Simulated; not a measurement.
Consider the ligand exchange at the Si–C bond: `F[CH]([SiH3])[ZnH]` + `O=C(O)[SeH]` → `O=C([SeH])O[SiH3]` + `F[CH2][ZnH]`.

Isolated molecules relaxed with PBE0-D4/def2-TZVP; ΔE leaves out vibrations. CCSD(T)/CBS is the MP2 limit (def2-TZVPP, def2-QZVPP) plus CCSD(T) − MP2 in def2-TZVPP, frozen cores. Functionals use def2-TZVPP. B3LYP here is the variant with VWN-RPA as its local correlation; programs differ in this. For Se outer-core shells are correlated without core-valence functions, which leaves a few kJ/mol of doubt a bond. Scalar relativity is left out up to krypton. Each species was taken in one conformer, which may not be the lowest.

```
             level  ΔE (kJ/mol)  difference from CCSD(T)/CBS
            PBE-D4        -70.8                         16.8
         r2SCAN-D4        -80.9                          6.7
          B3LYP-D4        -86.9                          0.7
           ωB97X-V        -85.4                          2.2
           ωB97M-V        -84.7                          2.9
            B2PLYP        -89.6                         -2.0
               PBE        -70.7                         16.9
            r2SCAN        -80.7                          6.9
              PBE0        -76.4                         11.2
    MP2/def2-TZVPP        -91.3                         -3.7
SCS-MP2/def2-TZVPP        -94.3                         -6.7
CCSD(T)/def2-TZVPP        -88.3                         -0.7
     HF/def2-QZVPP       -105.7                        -18.1
    MP2/def2-QZVPP        -91.4                         -3.8
      HF/CBS(def2)       -105.9                        -18.3
     MP2/CBS(def2)        -90.5                         -2.9
       CCSD(T)/CBS        -87.6                            0
```

Largest T1 diagnostic among the species: 0.015.

In def2-TZVPP, CCSD(T) changes the Hartree–Fock value by +15.7 kJ/mol (the triples alone add +2.3 kJ/mol) and MP2 by +12.8 kJ/mol. From PBE to PBE0 (25 % exact exchange), in def2-TZVPP and without D4, ΔE moves by −5.7 kJ/mol.

Wall-clock times of runs on species here (6 to 9 atoms): PBE-D4/def2-TZVPP single point (4 runs), 1.9 to 4.1 s each; r2SCAN-D4/def2-TZVPP single point (4 runs), 3.7 to 9 s each; wB97X-V/def2-TZVPP single point (4 runs), 6 to 14 s each; wB97M-V/def2-TZVPP single point (4 runs), 9 to 21 s each; MP2/def2-QZVPP single point (2 runs), 18 to 38 s each; CCSD(T)/def2-TZVPP single point (2 runs), 49 s to 5.8 min each. They ran on 2 to 4 threads of various Arm Neoverse and Intel Xeon processors. The hosts were shared, and the program was a development build.
